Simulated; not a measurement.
The numbers below are computed, except where a source is named.
Q: The mean radii <r> (bohr) of the occupied orbitals of an atom or ion are listed with their occupations. Code: a radial shooting solver on a logarithmic mesh with Libxc functionals. Model: scalar-relativistic Kohn-Sham, LDA (Slater exchange, Perdew-Wang correlation), spin-unpolarised, spherical densities, point nucleus.

orbital  occ.      <r>
1s          2  0.01529
2s          2  0.06431
2p          6  0.05884
3s          2   0.1659
3p          6   0.1685
3d         10   0.1528
4s          2   0.3629
4p          6   0.3878
4d         10   0.4047
4f         14   0.4122
5s          2   0.7603
5p          6   0.8401
5d          2   0.9578
5f          1    1.174

Name the element and its charge.

A: Z = 85, astatine, charge +14: At14+ in [Xe] 4f14 5d2 5f1. The 1s radius gives Z: for a bare nucleus <r> = (2 gamma + 1)/(2Z) with gamma = sqrt(1 - (Z/c)^2), 0.01511 bohr for Z = 85, and screening makes it slightly larger (0.01529 here). The occupations add up to 71, and the charge is Z minus that.

Time and hardware: the calculation behind this took 0.09 s of wall time on one thread (processor not recorded).
